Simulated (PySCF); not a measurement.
Someone meant to run CASSCF(2,4)/STO-3G (PySCF) on CH3NO2Si (SMILES O=C=N[SiH2]O), singlet, at a GFN2-xTB geometry.

The PySCF input:
```python
from pyscf import gto, scf, mcscf
import numpy

mol = gto.Mole()
mol.atom = '''
    Si   -0.941940    0.729472   -0.040369
    O    -2.141178   -0.176633   -0.627693
    N     0.492131   -0.239868   -0.036500
    C     1.596517   -0.484344    0.322681
    O     2.669927   -0.801852    0.613509
    H    -0.635651    1.874032   -0.893480
    H    -1.371608    1.023422    1.314377
    H    -2.059592   -0.697048   -1.422849
'''
mol.basis = 'sto-3g'
mol.charge = 0
mol.spin = 0
mol.verbose = 3
mol.build()

mf = scf.RHF(mol)
mf.kernel()
mc = mcscf.CASSCF(mf, 4, 2)
mc.fix_spin_(ss=0.0)
mc.max_cycle_macro = 1
mc.kernel()
occ = numpy.linalg.eigvalsh(mc.fcisolver.make_rdm1(mc.ci, mc.ncas, mc.nelecas))[::-1]
ss = mc.fcisolver.spin_square(mc.ci, mc.ncas, mc.nelecas)[0]
print('natural occupations', occ.round(4), ' <S^2>', round(ss, 4))
```

Output, abridged:

```
converged SCF energy = -526.179301179248
CASSCF energy = -526.201208343285
CASCI E = -526.201208343285  E(CI) = -1.12777718958796  S^2 = 0.0000000
natural occupations [1.9505e+00 4.9300e-02 2.0000e-04 0.0000e+00]  <S^2> 0.0
```

Question: Find the mistake and give the fix.

Answer: max_cycle_macro is too small. The CASSCF stops unconverged after one macro iteration, at -526.20121 Eh. The lines shown don't flag this ("converged SCF energy" refers to the RHF step), so check `mc.converged`. Mend: leave the default.
```diff
 mc.fix_spin_(ss=0.0)
-mc.max_cycle_macro = 1
 mc.kernel()
```
The mended run converges to -526.20211 Eh.
